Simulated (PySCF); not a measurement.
## Lu(HCOO)3 at several levels of theory

Computed with PySCF 2.14.0 (density fitting, no spin-orbit coupling) at the geometry relaxed with B3LYP:

```xyz
13
Lu(HCOO)3 (singlet in the valence; each metal's 4f electrons, 14 of them, lie in its core potential, out of spins and levels)
Lu    0.0000    0.0000    0.0000
O     1.9979    0.4288    1.0149
O     1.9979   -0.4288   -1.0149
C     2.6227    0.0000    0.0000
H     3.7322    0.0000    0.0000
O    -1.3703    1.5158    1.0149
O    -0.6276    1.9446   -1.0149
C    -1.3113    2.2713    0.0000
H    -1.8661    3.2322    0.0000
O    -0.6276   -1.9446    1.0149
O    -1.3703   -1.5158   -1.0149
C    -1.3113   -2.2713    0.0000
H    -1.8661   -3.2322    0.0000
```

```json
{"level": "B3LYP", "basis": "Lu lcecp-1-SVP with ECP60, O def2-SVP, C def2-SVP, H def2-SVP", "state": "singlet", "HOMO (eV)": "-8.77", "gap (eV)": "7.64", "charge on Lu1 (e)": "1.04", "population of f-type functions on Lu1 (polarisation alone where 4f lies in the core)": "0.07", "dipole about the centre of mass (D)": "0.00", "largest force component (eV/Å)": "0.01"}
{"level": "B3LYP", "basis": "Lu lcecp-1-TZVP with ECP60, O def2-TZVP, C def2-TZVP, H def2-TZVP", "state": "singlet", "HOMO (eV)": "-8.81", "gap (eV)": "7.61", "charge on Lu1 (e)": "1.48", "population of f-type functions on Lu1 (polarisation alone where 4f lies in the core)": "0.08", "dipole about the centre of mass (D)": "0.00", "largest force component (eV/Å)": "0.38"}
```

In the lcecp rows the 4f levels are missing from HOMO and gap, and the state counts the valence alone.

Charges are Mulliken's, which hang on the basis. The relaxation used the grid (50, 194), these runs (75, 302) or, all-electron (x2c bases, spin-free X2C Hamiltonian), (99, 590).

**Question.** Order these levels, in the first row's basis, by the HOMO–LUMO gap they give here, smallest first.
A. CAM-B3LYP
B. wB97X
C. TPSS
D. PBE

**Answer.** D (5.35 eV), C (5.62 eV), A (10.87 eV), B (13.01 eV).

**Question.** And their other results?

**Answer.** 
| level | state | HOMO (eV) | gap (eV) | charge on Lu1 (e) | population of f-type functions on Lu1 (polarisation alone where 4f lies in the core) | dipole about the centre of mass (D) | largest force component (eV/Å) |
| --- | --- | --- | --- | --- | --- | --- | --- |
| CAM-B3LYP | singlet | -10.53 | 10.87 | 1.05 | 0.07 | 0.00 | 0.41 |
| PBE | singlet | -7.32 | 5.35 | 0.90 | 0.07 | 0.00 | 0.66 |
| TPSS | singlet | -7.41 | 5.62 | 1.02 | 0.07 | 0.00 | 0.59 |
| wB97X | singlet | -11.56 | 13.01 | 1.13 | 0.07 | 0.00 | 0.34 |

In the first row's basis the gap widens with exact exchange: 5.3 to 5.6 eV for PBE, TPSS (none); 7.6 eV for B3LYP (a fixed share); 10.9 to 13.0 eV for CAM-B3LYP, wB97X (rising or full at long range).

An lcecp potential fixes the number of 4f electrons, so in runs with it no electron can move into or out of that shell.

Timing: 6 timed runs behind this (inputs of 13 atoms) took 12 to 63 s of wall time each (median 17 s), on 4 threads of Arm Neoverse V1. The hosts were shared with other jobs.
